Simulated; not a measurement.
C2H7OSb can be A, `C[CH2][SbH][OH]`, or B, `[CH3][Sb]([CH3])[OH]`.

Isolated molecules relaxed with PBE0-D4/def2-TZVP; ΔE leaves out vibrations. CBS: MP2 limit from def2 TZ/QZ plus the TZ coupled-cluster correction, frozen cores. Functionals use def2-TZVPP. B3LYP here is the variant with VWN-RPA as its local correlation; programs differ in this. Elements past krypton have def2 core potentials. For Sb outer-core shells are correlated without core-valence functions, which leaves a few kJ/mol of doubt a bond. One conformer a species, not always the lowest.

(1) Which isomer does CCSD(T)/CBS put lower? Give the gap. (An estimate is asked.)

(2) Give E(B) − E(A) in kcal/mol with HF/def2-TZVPP, ωB97M-V, MP2/def2-TZVPP, PBE0-D4, CCSD(T)/def2-TZVPP, B3LYP, B2PLYP. (Best estimate.)

Largest T1 diagnostic: 0.013.

Results:

(1) The calculation gave: B, by 10.9 kcal/mol.

(2) The calculation gave: HF/def2-TZVPP -8.5, ωB97M-V -10.0, MP2/def2-TZVPP -11.0, PBE0-D4 -9.3, CCSD(T)/def2-TZVPP -9.8, B3LYP -9.5, B2PLYP -10.0. None reverses the order clearly.

In def2-TZVPP, CCSD(T) changes the Hartree–Fock value by −1.3 kcal/mol (the triples alone add −0.3 kcal/mol) and MP2 changes it by −2.4 kcal/mol.

Wall-clock times of runs on species here (11 atoms): PBE0-D4/def2-TZVPP single point (2 runs), 2.1 to 2.9 s each; CCSD(T)/def2-TZVPP single point (2 runs), 2.6 to 3.5 min each. They ran on 4 threads of Arm Neoverse V1 or Arm Neoverse V2. The hosts were shared, and the program was a development build.
